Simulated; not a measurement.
A set of 12 reactions (redistribution), with CCSD(T)/CBS values in kJ/mol:

```json
{"reaction": "`N[Si@H](Cl)[Si@@H](N)F` + `N=CBO` → `N=C[SiH](N)F` + `N[SiH](Cl)BO`", "ΔE": "37.2"}
{"reaction": "`N[Si@H](Cl)[Si@@H](N)F` + `[NH2][GeH2][O][SiH](N)F` → `[NH2][GeH2][O][SiH](N)Cl` + `N[Si@H](F)[Si@@H](N)F`", "ΔE": "12.9"}
{"reaction": "`O[SiH](P)S` + `[GaH2][GeH3]` → `O[SiH](S)[GeH3]` + `[PH2][GaH2]`", "ΔE": "1.6"}
{"reaction": "`N[C](=O)[GeH2][OH]` + `C[SiH2]N[SiH](O)O` → `[OH][GeH2][NH][SiH](O)O` + `C[SiH2]C(N)=O`", "ΔE": "16.1"}
{"reaction": "`O[SiH2][NH][ZnH]` + `B[S][AlH2]` → `B[S][ZnH]` + `O[SiH2][NH][AlH2]`", "ΔE": "-51.5"}
{"reaction": "`[CH3][SnH]([AlH2])[SiH3]` + `[CH3][AlH][S]C` → `[CH3][AlH][S][SiH3]` + `[CH3][SnH]([CH3])[AlH2]`", "ΔE": "-75.4"}
{"reaction": "`FC[SiH]([SiH3])S` + `CBC[SiH2]O` → `O[SiH2][SiH]([SiH3])S` + `CBCCF`", "ΔE": "26.9"}
{"reaction": "`[NH2][Zn][SH]` + `NBCF` → `[NH2][Zn][CH2]F` + `NBS`", "ΔE": "74.4"}
{"reaction": "`[CH3][Cd][Br]` + `O[Si@H](F)N[Si@H](O)Cl` → `[Cl][Cd][Br]` + `C[Si@H](O)N[Si@@H](O)F`", "ΔE": "-20.0"}
{"reaction": "`BC([SiH3])BCl` + `CB(C)F` → `BB(C)F` + `CC([SiH3])BCl`", "ΔE": "126.8"}
{"reaction": "`[F][In]([F])[Br]` + `C=CB(F)F` → `C=[CH][In]([F])[F]` + `FB(F)Br`", "ΔE": "79.4"}
{"reaction": "`N[Si@H](Cl)[Si@@H](N)F` + `[SiH3][O][SbH2]` → `N[SiH](F)[O][SbH2]` + `N[SiH]([SiH3])Cl`", "ΔE": "-44.7"}
```

Gas-phase electronic energies from the program, PBE0-D4/def2-TZVP geometries. CCSD(T)/CBS is the MP2 limit (def2-TZVPP, def2-QZVPP) plus CCSD(T) − MP2 in def2-TZVPP, frozen cores. DFT in def2-TZVPP. def2 core potentials past Kr. For Br, Cd, Ga, Ge, In, Sb, Sn outer-core shells are correlated without core-valence functions, which leaves a few kJ/mol of doubt a bond. Scalar relativity is left out up to krypton. Each species was taken in one conformer, which may not be the lowest.

Q: Give the mean, mean absolute and largest difference (level minus CCSD(T)/CBS, kJ/mol) for: PBE-D4, r2SCAN-D4, PBE0-D4, ωB97M-V, B2PLYP, r2SCAN, PBE0, MP2/def2-TZVPP, SCS-MP2/def2-TZVPP, HF/def2-QZVPP, MP2/def2-QZVPP, SCS-MP2/def2-QZVPP, MP2/CBS(def2), CCSD/CBS(def2). (Estimate.)

A: Computed: 
```json
{"level": "PBE-D4", "mean": "0.2", "mean absolute": "5.6", "largest": "15.0"}
{"level": "r2SCAN-D4", "mean": "0.9", "mean absolute": "3.0", "largest": "6.6"}
{"level": "PBE0-D4", "mean": "0.7", "mean absolute": "3.2", "largest": "10.5"}
{"level": "ωB97M-V", "mean": "0.7", "mean absolute": "1.9", "largest": "5.2"}
{"level": "B2PLYP", "mean": "0.7", "mean absolute": "2.5", "largest": "6.5"}
{"level": "r2SCAN", "mean": "0.9", "mean absolute": "3.1", "largest": "6.8"}
{"level": "PBE0", "mean": "0.8", "mean absolute": "3.3", "largest": "11.6"}
{"level": "MP2/def2-TZVPP", "mean": "0.7", "mean absolute": "4.9", "largest": "18.7"}
{"level": "SCS-MP2/def2-TZVPP", "mean": "0.0", "mean absolute": "3.5", "largest": "11.3"}
{"level": "HF/def2-QZVPP", "mean": "0.4", "mean absolute": "10.4", "largest": "31.3"}
{"level": "MP2/def2-QZVPP", "mean": "1.0", "mean absolute": "4.0", "largest": "13.3"}
{"level": "SCS-MP2/def2-QZVPP", "mean": "0.3", "mean absolute": "2.6", "largest": "6.2"}
{"level": "MP2/CBS(def2)", "mean": "1.1", "mean absolute": "3.6", "largest": "10.7"}
{"level": "CCSD/CBS(def2)", "mean": "0.0", "mean absolute": "1.7", "largest": "-5.2"}
```

The largest T1 diagnostic in the set is 0.017, for `B[S][ZnH]` (customary mark 0.02).

CCSD(T)/CBS is a level of theory with its own doubt, and the functionals carry their triple-zeta basis error, so these figures describe this set and don't rank the functionals.

Wall-clock times of runs on species here (3 to 15 atoms): PBE-D4/def2-TZVPP single point (46 runs), 0.7 to 15 s each on 2 to 4 threads, plus one NVIDIA H100 GPU for 8 of the runs; r2SCAN-D4/def2-TZVPP single point (46 runs), 1.3 to 9.5 s each on 2 to 4 threads, plus one NVIDIA H100 GPU for 8 of the runs; B97M-V/def2-TZVPP single point (29 runs), 2 to 18 s each on 2 to 4 threads; MP2/def2-QZVPP single point (42 runs), 4.8 to 41 s each on 2 to 4 threads, plus one NVIDIA H100 GPU for 8 of the runs; PBE0-D4/def2-TZVP relaxation (46 runs), 5.5 s to 2.4 min each on 2 to 4 threads, plus one NVIDIA H100 GPU for 8 of the runs; PBE0-D4/def2-TZVP vibrational analysis (29 runs), 24 s to 4.1 min each on 2 to 4 threads. They ran on various AMD EPYC, Arm Neoverse and Intel Xeon processors (where recorded). Some hosts and some GPUs were shared, and the program was a development build.
